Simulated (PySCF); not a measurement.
Finite-field polarisability of F²⁺ (fluorine, charge +2)

[He] 2s2 2p3, high-spin 4S determinant. All numbers are calculated (PySCF 2.14, the spin-free X2C one-electron Hamiltonian (Gaussian nucleus), in dyall-av3z (15s9p3d2f, 71 functions)). Frozen: 1s2. Energy changes in a uniform field (μhartree):

```json
{"axis": "x", "F (au)": "0.013", "HF": "-107.163", "MP2": "-102.683", "CCSD": "-102.696", "CCSD(T)": "-102.697"}
{"axis": "x", "F (au)": "0.026", "HF": "-428.644", "MP2": "-410.745", "CCSD": "-410.791", "CCSD(T)": "-410.798"}
```

Q: Derive α along x at CCSD(T) from the two fields.

A: With ΔE = −αF²/2 − γF⁴/24, α = −(16 ΔE(F) − ΔE(2F))/(6F²) = 1.215 bohr³.

Q: And the mean polarisability at each level?

A: HF 1.268, MP2 1.215, CCSD 1.215, CCSD(T) 1.215 bohr³.
